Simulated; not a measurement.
Program: an electronic-structure code. Geometries: PBE0-D4/def2-TZVP. ΔE: electronic, gas phase. CBS: MP2 limit from def2 TZ/QZ plus the TZ coupled-cluster correction, frozen cores. This one scheme is used for every species. Functionals use def2-TZVPP. B3LYP here is the variant with VWN-RPA as its local correlation; programs differ in this. For Ga outer-core shells are correlated without core-valence functions, which leaves a few kJ/mol of doubt a bond. Scalar relativity is left out up to krypton. Each species was taken in one conformer, which may not be the lowest.

Reaction (ligand exchange at a Ga–O bond): `[OH][GaH][F]` + `CC(C)N` → `CC(C)[NH][GaH][F]` + H₂O

```csv
level,ΔE (kJ/mol)
B3LYP-D4,10.3
ωB97X-V,14.6
ωB97M-V,12.9
B2PLYP,17.5
HF/def2-QZVPP,28.4
MP2/def2-QZVPP,6.1
MP2/CBS(def2),3.6
CCSD/CBS(def2),6.8
```

Question: What does CCSD(T)/CBS give? (Best estimate.)

Answer: the program gave: +4.8 kJ/mol. The listed levels differ from it by 5.5, 9.8, 8.1, 12.7, 23.6, 1.3, -1.2, 2.0 kJ/mol.

Largest T1 diagnostic among the species: 0.015.

The D4 term adds −10.8 kJ/mol with B3LYP and −6.1 kJ/mol with PBE0; it sums over pairs of atoms, weighted by their polarisabilities, and B3LYP, whose exchange is more repulsive, gets the larger term. In def2-TZVPP, CCSD(T) changes the Hartree–Fock value by −17.5 kJ/mol (the triples alone add −2.0 kJ/mol) and MP2 changes it by −18.7 kJ/mol.

CCSD(T)/CBS has its own doubt, a few kJ/mol and more with outer-core shells, so smaller differences from it don't rank the levels.

Wall-clock times of runs on species here (3 to 13 atoms): CCSD(T)/def2-QZVPP single point, 1.4 s on 2 threads; PBE0-D4/def2-TZVP vibrational analysis (3 runs), 0.8 s to 1.7 min each on 2 to 4 threads. The processor was Arm Neoverse V2 (where recorded). Some hosts were shared, and the program was a development build.
